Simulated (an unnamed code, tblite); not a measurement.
Cost and result up the ladder for Si₂C₂ (4 atoms). Charge 0, multiplicity 1. Geometry: PBE-D4/def2-TZVP.

```
atom    x (Å)    y (Å)    z (Å)
 Si1  -0.7768  -0.2324  -1.4913
 Si2   0.7757   0.2331   1.4918
  C3  -0.2980  -0.6096   0.2503
  C4   0.2992   0.6089  -0.2508
```

The unnamed code on 4 threads of Arm Neoverse V2 on a shared host; xTB runs through tblite. Times are rough, summed over both states, and most runs start from the orbitals of an earlier one. CCSD(T)/def2-TZVPP serves as the yardstick here, not as an exact answer. The other state is a triplet at its own geometry.

The xTB rows come from tblite. B3LYP takes the VWN-RPA correlation. Correlated methods freeze 12 core orbitals. The structure comes from a short search, and lower isomers may exist.

xTB has no spin-polarisation term.

```csv
level,functions,wall time
GFN1-xTB,26,-
GFN2-xTB,26,-
LDA (SPW92)/def2-TZVP,136,0.95 s
MP2/def2-TZVP,136,1.4 s
PBE-D4/def2-TZVP,136,1.8 s
B3LYP-D4/def2-TZVP,136,2.2 s
PBE0-D4/def2-TZVP,136,2.2 s
RPA@PBE/def2-TZVP,136,2.8 s
PBE-QIDH/def2-TZVP,136,4 s
r2SCAN-D4/def2-TZVP,136,4.1 s
r2SCANh-D4/def2-TZVP,136,4.4 s
ωB97M-V/def2-TZVP (with forces),136,7.1 s
CCSD(T)/def2-TZVPP,146,11 s
```

**Question.** Estimate what each level gives for the triplet − singlet (eV).

**Answer.** 
```
                          level  triplet − singlet (eV)  difference from CCSD(T)/def2-TZVPP (eV)
                       GFN1-xTB                    2.05                                     0.13
                       GFN2-xTB                    1.45                                    -0.47
          LDA (SPW92)/def2-TZVP                    1.68                                    -0.24
                  MP2/def2-TZVP                    2.18                                     0.25
               PBE-D4/def2-TZVP                    1.52                                    -0.40
             B3LYP-D4/def2-TZVP                    1.69                                    -0.23
              PBE0-D4/def2-TZVP                    1.71                                    -0.21
              RPA@PBE/def2-TZVP                    1.72                                    -0.20
             PBE-QIDH/def2-TZVP                    1.95                                     0.03
            r2SCAN-D4/def2-TZVP                    1.52                                    -0.40
           r2SCANh-D4/def2-TZVP                    1.58                                    -0.34
ωB97M-V/def2-TZVP (with forces)                    2.05                                     0.13
             CCSD(T)/def2-TZVPP                    1.92                                     0.00
```
